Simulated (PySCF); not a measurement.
Here is a job for PySCF.
```python
from pyscf import gto, scf, cc

mol = gto.M(
    atom='''
F    -0.00000000   -0.00000000   -1.21895791
B     0.00000000    0.00000000    0.00000000
F     0.00000000    0.00000000    1.21895791
''',
    basis='6-31g**',
    charge=1,
    verbose=4,
)

mf = scf.RHF(mol)
mf.kernel()

mycc = cc.CCSD(mf, frozen=3)
mycc.kernel()
et = mycc.ccsd_t()
print('E(CCSD(T)) = %.10f' % (mycc.e_tot + et))
```

Question: What is the computed SCF-reference HOMO energy (PySCF with CCSD(T)/6-31G**)?

Answer: -28.29 eV

Question: What is the computed MP2 correlation energy (CCSD(T)/6-31G**)?

Answer: -0.3979 Eh

Question: What is the computed nuclear repulsion energy (CCSD(T)/6-31G**)?

Answer: 56.6530 Eh

Question: What SCF-reference HOMO-LUMO gap does CCSD(T)/6-31G** give?

Answer: 24.30 eV

Question: What is the computed coupled-cluster correlation energy (without the perturbative part) (CCSD(T)/6-31G**)?

Answer: -0.3998 Eh

Question: Give the total energy at the level CCSD(T)/6-31G**.

Answer: -223.7161 Eh
